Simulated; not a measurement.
The mean radii <r> (bohr) of the occupied orbitals of an atom or ion are listed with their occupations. Method: scalar-relativistic Kohn-Sham, BLYP, spin-polarised, spherical densities, point nucleus; computed with a radial shooting solver on a logarithmic mesh with Libxc functionals.

| orbital | occ. | <r> |
|---|---|---|
| 1s down | 1 | 0.01455 |
| 1s up | 1 | 0.01455 |
| 2s up | 1 | 0.06116 |
| 2s down | 1 | 0.06116 |
| 2p up | 3 | 0.05639 |
| 2p down | 3 | 0.05639 |
| 3s up | 1 | 0.1578 |
| 3s down | 1 | 0.1578 |
| 3p up | 3 | 0.1611 |
| 3p down | 3 | 0.1611 |
| 3d up | 5 | 0.1463 |
| 3d down | 5 | 0.1463 |
| 4s up | 1 | 0.3438 |
| 4s down | 1 | 0.3438 |
| 4p up | 3 | 0.3687 |
| 4p down | 3 | 0.3687 |
| 4d up | 5 | 0.3843 |
| 4d down | 5 | 0.3843 |
| 4f up | 7 | 0.3877 |
| 4f down | 7 | 0.3877 |
| 5s up | 1 | 0.7312 |
| 5s down | 1 | 0.7312 |
| 5p up | 3 | 0.8255 |
| 5p down | 3 | 0.8255 |
| 5d up | 5 | 0.9960 |
| 5d down | 5 | 0.9958 |
| 6s up | 1 | 1.676 |
| 6s down | 1 | 1.671 |
| 6p up | 3 | 2.102 |
| 6p down | 3 | 2.093 |
| 6d up | 1 | 3.688 |

Name the element and its charge. Open shells, if any, are filled with parallel spins first.

Answer. Z = 88, radium, charge +1: Ra+ in [Rn] 6d1. The 1s radius gives Z: for a bare nucleus <r> = (2 gamma + 1)/(2Z) with gamma = sqrt(1 - (Z/c)^2), 0.01439 bohr for Z = 88, and screening makes it slightly larger (0.01455 here). The occupations add up to 87, and the charge is Z minus that.

The calculation behind this took 0.33 s on one thread (processor not recorded).
